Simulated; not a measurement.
Relaxation of a periodic cell of 33 atoms, H6C3O2 (contents 3 CO + 3 CH3CH2OH, density as packed 0.72 g/cm³ with natural masses), to a largest force component of 0.3 eV/Å in at most 15 steps.

Method: DFT PBE-D3(BJ), scalar-relativistic, plane waves, PAW. Settings: accuracy low, cutoff 420 eV, k mesh 1x1x1, fermi-dirac smearing 0.05 eV, no spin polarisation.

```xyz
33
Lattice="7.9974 0.0000 0.0000 0.0000 7.9974 0.0000 0.0000 0.0000 7.9974" Properties=species:S:1:pos:R:3
O 3.397 5.554 3.284
C 3.796 6.628 3.382
O 7.935 5.716 3.240
C 7.284 5.863 2.303
O 4.415 3.487 5.137
C 3.665 2.875 4.515
C 8.764 0.615 6.635
C 7.445 0.895 5.950
O 6.438 0.894 6.961
H 5.587 1.074 6.530
H 7.485 1.865 5.435
H 7.242 0.125 5.192
H 9.581 0.602 5.909
H 8.968 1.385 7.382
H 8.725 -0.353 7.139
C 3.030 5.362 6.803
C 4.361 5.279 7.515
O 4.860 6.610 7.628
H 5.717 6.567 8.085
H 4.233 4.821 8.506
H 5.056 4.646 6.945
H 2.593 4.367 6.684
H 2.339 5.984 7.375
H 3.161 5.808 5.815
C 3.583 0.795 1.900
C 3.790 2.218 1.433
O 3.761 2.200 0.007
H 3.894 3.111 -0.302
H 2.999 2.867 1.834
H 4.753 2.601 1.802
H 3.596 0.741 2.992
H 2.624 0.419 1.540
H 4.375 0.154 1.507
```

Q: Where does it end, and by what steps?

A: It did not converge within its limit. The force dipped under the threshold on the way, but the program's further checks kept it going. Limits of this set-up: coarse k mesh, low accuracy level. After 14 steps the energy has fallen by 1.061 eV; O3 moved furthest, 1.56 Å.

```
step  energy less start (eV)  largest force component (eV/Å)  accepted
   0                  0.0000                           2.155       yes
   1                 -0.2856                           2.958       yes
   2                 -0.4789                           2.099       yes
   3                 -0.4099                           4.267        no
   4                 -0.5587                           1.607       yes
   5                 -0.6519                           1.212       yes
   6                 -0.7377                           0.721       yes
   7                 -0.8200                           0.995       yes
   8                 -0.8745                           0.419       yes
   9                 -0.9352                           0.207       yes
  10                 -0.9475                           1.613       yes
  11                 -1.0047                           0.606       yes
  12                 -1.0322                           0.979       yes
  13                 -1.0613                           1.011       yes
  14                 -1.0376                           2.201        no
```

```xyz
33
Lattice="7.9974 0.0000 0.0000 0.0000 7.9974 0.0000 0.0000 0.0000 7.9974" Properties=species:S:1:pos:R:3
O 3.430 5.542 3.117
C 4.440 5.916 3.510
O 8.021 6.852 2.179
C 7.328 6.425 1.383
O 4.585 2.603 4.789
C 3.478 2.416 4.991
C 8.727 0.461 6.433
C 7.264 0.862 6.433
O 6.755 0.723 7.780
H 5.867 1.182 7.797
H 7.143 1.914 6.087
H 6.685 0.219 5.732
H 9.136 0.476 5.411
H 9.325 1.148 7.054
H 8.853 -0.557 6.836
C 2.889 5.250 7.136
C 4.379 5.453 7.388
O 4.640 6.855 7.330
H 5.568 7.044 7.595
H 4.660 5.043 8.386
H 4.984 4.919 6.623
H 2.622 4.181 7.137
H 2.299 5.754 7.916
H 2.607 5.688 6.164
C 3.250 0.887 1.686
C 3.981 2.191 1.406
O 4.373 2.220 0.005
H 4.746 3.103 -0.173
H 3.331 3.059 1.616
H 4.888 2.273 2.042
H 3.054 0.786 2.766
H 2.283 0.845 1.156
H 3.860 0.040 1.349
```

The run took 50 s on 1 thread of Arm Neoverse V1, with other jobs on the host, peak memory 0.45 GiB.
